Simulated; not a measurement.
F+, 8 electrons, occupied as [He] 2s2 2p4. All-electron calculation, non-relativistic Kohn-Sham, PBEsol, spin-polarised, spherical densities, point nucleus; open shells are filled with parallel spins first. Program: a radial shooting solver on a logarithmic mesh with Libxc functionals.

Unscreened Slater integrals over Kohn-Sham orbitals (cm^-1). They are taken over the spin-up orbitals.

| integral | value |
|---|---|
| F0(2p,2p) | 209990 |
| F2(2p,2p) | 94840 |
| F0(2p,2s) | 208350 |
| G1(2p,2s) | 126190 |
| F0(2p,1s) | 301030 |
| G1(2p,1s) | 34553 |
| F0(2s,2s) | 208460 |
| F0(2s,1s) | 295960 |
| G0(2s,1s) | 22312 |
| F0(1s,1s) | 1168100 |

Derived for the open shells (J is the average intra-shell exchange parameter used in DFT+U). 2p: J = F2/5 = 18970 cm^-1; in LS coupling 1D lies 6 F2/25 = 22760 cm^-1 above 3P.

Run time: the calculation behind this took 0.1 s of wall time on one thread (processor not recorded).
